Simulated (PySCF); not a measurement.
A side-by-side comparison of computed properties.

First species: C₂H₈AsGeNO.
SMILES: `C[N](C=O)[GeH2][AsH2]`

Second species: C3H16OSi4.
Cartesian coordinates in Å at the PBE0-D3(BJ)/def2-SVP level; atoms count from 1:
```xyz
24
C3H16OSi4 angstrom
C      2.630    1.126   -0.934
C      2.135    0.062    0.030
C      2.485   -1.343   -0.416
O      0.723    0.131    0.153
Si    -0.139    1.169    1.138
Si    -2.271    0.212    1.047
Si    -1.820   -2.058    0.667
Si    -3.437    1.088   -0.787
H      2.177    0.975   -1.926
H      2.363    2.135   -0.585
H      3.725    1.082   -1.039
H      2.592    0.242    1.025
H      3.574   -1.467   -0.510
H      2.107   -2.080    0.307
H      2.022   -1.553   -1.393
H      0.444    1.168    2.521
H     -0.097    2.582    0.638
H     -3.040    0.421    2.316
H     -1.309   -2.227   -0.726
H     -0.797   -2.561    1.634
H     -3.062   -2.879    0.823
H     -4.737    0.377   -0.995
H     -3.712    2.546   -0.596
H     -2.593    0.913   -2.009
```

Levels: CAM-B3LYP/def2-SVPD for dipole moment, HOMO energy, LUMO energy, HOMO–LUMO gap, static isotropic polarisability and electronic spatial extent ⟨r²⟩ about the centre of nuclear charge; TDDFT CAM-B3LYP/def2-SVPD for lowest singlet excitation; TDA CAM-B3LYP/def2-SVPD for lowest triplet excitation (Tamm–Dancoff); ΔSCF CAM-B3LYP/def2-SVPD for vertical ionisation energy; PBE0-D3(BJ)/def2-SVP for rotational constant A and rotational constant C. Geometries: PBE0-D3(BJ)/def2-SVP. Each structure is a single optimised conformer of the isolated species, non-relativistic unless stated. Electronic properties by PySCF.

The conformers computed, where there is a choice (atom-mapped SMILES and torsion angles):
- `[CH3:1][N:2]([CH:3]=[O:4])[GeH2:5][AsH2:6]`: C1–N2–C3–O4 -179°, C1–N2–Ge5–As6 127°, H–As6–Ge5–N2 -28°, H–As6–Ge5–N2 -119°
- `[CH3:1][CH:2]([CH3:3])[O:4][SiH2:5][SiH:6]([SiH3:7])[SiH3:8]`: C1–C2–O4–Si5 -83°, C2–O4–Si5–Si6 -167°, O4–Si5–Si6–Si7 28°

**Question.** Which has the higher dipole moment?

**Answer.** The first: 3.76 D against 1.39 D, a difference of 2.37 D.

**Question.** Which of the two has the higher S1 energy, and by how much?

**Answer.** The second: 6.28 eV against 5.71 eV, a difference of 0.57 eV.

**Question.** Which of the two has the higher T1 energy, and by how much?

**Answer.** The second: 5.65 eV against 4.98 eV, a difference of 0.67 eV.

**Question.** Which of the two has the higher LUMO energy, and by how much?

**Answer.** The second: 0.60 eV against 0.50 eV, a difference of 0.10 eV.

**Question.** Which has the higher static isotropic polarisability?

**Answer.** The second: 160.5 au against 100.1 au, a difference of 60.4 au.

**Question.** Which of the two has the higher HOMO energy, and by how much?

**Answer.** The first: -8.43 eV against -8.92 eV, a difference of 0.49 eV.

**Question.** Which of the two has the higher HOMO–LUMO gap, and by how much?

**Answer.** The second: 9.52 eV against 8.93 eV, a difference of 0.59 eV.

**Question.** Which has the higher rotational constant A?

**Answer.** The first: 2.399 GHz against 1.249 GHz, a difference of 1.150 GHz.

On the first: The principal polarisabilities are 85.3, 97.1 and 117.8 au; their mean is the isotropic value. S1 lies 3.22 eV below the HOMO–LUMO gap. Relativistic effects, spin–orbit coupling among them, are left out although an element past zinc is present.

On the second: No computed singlet falls in the visible range (750 to 380 nm, 1.65 to 3.26 eV); S1 lies 3.02 eV above its blue end. S1 lies 3.24 eV below the HOMO–LUMO gap; its leading configuration is HOMO→LUMO, weight 0.80.

Wall time of the runs with 14 to 24 atoms in the input: PBE0-D3(BJ)/def2-SVP geometry optimisation (2 runs), 3.5 to 6.8 min each; TDDFT CAM-B3LYP/def2-SVPD (2 runs), 5.1 to 14 min each. They ran on one thread (processor not recorded). Each time covers all that its run computed.
